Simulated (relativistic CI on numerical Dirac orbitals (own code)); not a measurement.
# Energy levels of U67+

Computed by Dirac-Coulomb-Breit CI, KLI orbitals optimised for each configuration, model QED (radiative potential, 1s self-energy scaled to tabulated hydrogen-like ionisation energies), unscaled Slater integrals (own radial code, finite nucleus).

Configuration list (outside the closed core [Ne]): 3s2.3p6.3d7, 3s2.3p5.3d8, 3s2.3p4.3d9, 3s.3p6.3d8, 3p6.3d9, 3s.3p5.3d9, 3s2.3p6.3d6.4s, 3s2.3p6.3d6.4p, 3s2.3p4.3d8.4s, 3s2.3p6.3d6.4d, 3s2.3p4.3d8.4p, 3s2.3p5.3d7.4s, 3s2.3p6.3d6.4f, 3s2.3p4.3d8.4d, 3s2.3p5.3d7.4p, 3s.3p5.3d8.4s, 3s2.3p6.3d5.4s2, 3s.3p5.3d8.4p, 3s2.3p5.3d7.4d, 3s2.3p6.3d5.4s.4p, 3s.3p6.3d7.4s, 3s2.3p5.3d7.4f, 3s.3p5.3d8.4d, 3s2.3p6.3d6.5s, 3p6.3d8.4s, 3s2.3p6.3d5.4s.4d, 3s2.3p5.3d6.4s2, 3s2.3p6.3d6.5p, 3s.3p6.3d7.4p, 3p6.3d8.4p, 3s2.3p6.3d6.5d, 3s2.3p6.3d6.5f, 3s.3p6.3d6.4s2, 3s2.3p5.3d7.5s. Levels of other configurations are missing.

The lowest level is 3s2.3p6.3d7 4F_9/2, with 53 % of that term; Hund's rules for 3s2.3p6.3d7 give 4F with J = 9/2, in agreement.

```tsv
No.	Configuration	Term	J	E (Ry)	%	Next component (%)	jj configuration (%)
1	3s2.3p6.3d7	4F	9/2	0.0000	53	40 2G	3d5/2^3 (100)
2	3s2.3p6.3d7	2P	3/2	1.3180	49	29 2D	3d5/2^3 (100)
3	3s2.3p6.3d7	2D	5/2	2.1128	53	21 4P	3d5/2^3 (99)
4	3s2.3p6.3d7	4F	7/2	14.0083	81	18 2G	3d3/2^3 3d5/2^4 (100)
5	3s2.3p6.3d7	4F	9/2	14.5694	40	37 2H	3d3/2^3 3d5/2^4 (100)
6	3s2.3p6.3d7	4P	3/2	15.0373	38	32 2D	3d3/2^3 3d5/2^4 (100)
7	3s2.3p6.3d7	4P	5/2	15.2745	54	24 2D	3d3/2^3 3d5/2^4 (99)
8	3s2.3p6.3d7	2P	1/2	15.3401	51	48 4P	3d3/2^3 3d5/2^4 (100)
9	3s2.3p6.3d7	2H	11/2	15.3569	100		3d3/2^3 3d5/2^4 (100)
10	3s2.3p6.3d7	2F	7/2	16.1909	62	35 2G	3d3/2^3 3d5/2^4 (99)
11	3s2.3p6.3d7	2F	5/2	16.5581	57	32 2D	3d3/2^3 3d5/2^4 (99)
12	3s2.3p6.3d7	2D	3/2	18.4684	89	7 2P	3d3/2^3 3d5/2^4 (99)
13	3s2.3p6.3d7	4F	5/2	28.6639	69	27 2D	3d3/2^2 3d5/2^5 (100)
14	3s2.3p6.3d7	4P	3/2	29.1286	37	36 4F	3d3/2^2 3d5/2^5 (100)
15	3s2.3p6.3d7	2H	9/2	29.4551	56	38 2G	3d3/2^2 3d5/2^5 (100)
16	3s2.3p6.3d7	4P	1/2	29.6648	52	48 2P	3d3/2^2 3d5/2^5 (100)
17	3s2.3p6.3d7	2G	7/2	29.7153	47	37 2F	3d3/2^2 3d5/2^5 (99)
18	3s2.3p6.3d7	2D	5/2	32.2724	64	23 2F	3d3/2^2 3d5/2^5 (99)
19	3s2.3p6.3d7	2D	3/2	43.9717	49	29 4F	3d3/2 3d5/2^6 (100)
20	3p5.3d8(3F)	4G°	11/2	47.9417	87	13 2H°	3p3/2^3 3d5/2^4 (99)
21	3p5.3d8(1D)	2D°	5/2	49.1098	55	18 2F°	3p3/2^3 3d5/2^4 (100)
22	3p5.3d8(1D)	2F°	7/2	49.2472	53	39 4D°	3p3/2^3 3d5/2^4 (99)
23	3p5.3d8(3F)	4F°	9/2	49.7809	56	37 2G°	3p3/2^3 3d5/2^4 (100)
24	3p5.3d8(1D)	2P°	1/2	51.0236	55	29 2S°	3p3/2^3 3d5/2^4 (99)
25	3p5.3d8(3F)	2F°	7/2	52.3697	42	42 4D°	3p3/2^3 3d5/2^4 (99)
26	3p5.3d8(1S)	2P°	3/2	52.4987	59	14 4D°	3p3/2^3 3d5/2^4 (99)
27	3p5.3d8(3F)	2D°	5/2	52.6351	57	16 2F°	3p3/2^3 3d5/2^4 (99)
28	3p5.3d8(1S)	2P°	3/2	53.5376	44	27 2D°	3p3/2^3 3d5/2^4 (98)
29	3p5.3d8(3F)	4G°	9/2	62.7019	64	23 2G°	3p3/2^3 3d3/2^3 3d5/2^5 (100)
30	3p5.3d8(3F)	4F°	7/2	63.2487	33	30 4D°	3p3/2^3 3d3/2^3 3d5/2^5 (100)
```

Energies count from the lowest computed level; ° marks odd parity. Percentages are summed over parent terms; the parents shown are those of the largest component, closed shells are left out there. Filled j subshells are mostly left out of the jj labels.

The mean weight of the leading LS term, summed over parents, in these 30 levels is 57 %, and that of the leading jj configuration (from the same eigenvectors) 99 %, so the LS labels are nominal.

At this charge energies of transitions that change n are usually good to better than 1 %, and those within a shell (Δn = 0) to a few per cent.

LS names give the leading component of a level, which can be under half, so a name can repeat, a term be missing and a line seem to break the LS rules.

Timing: the run behind this took 12 s of wall time on one thread (processor not recorded).
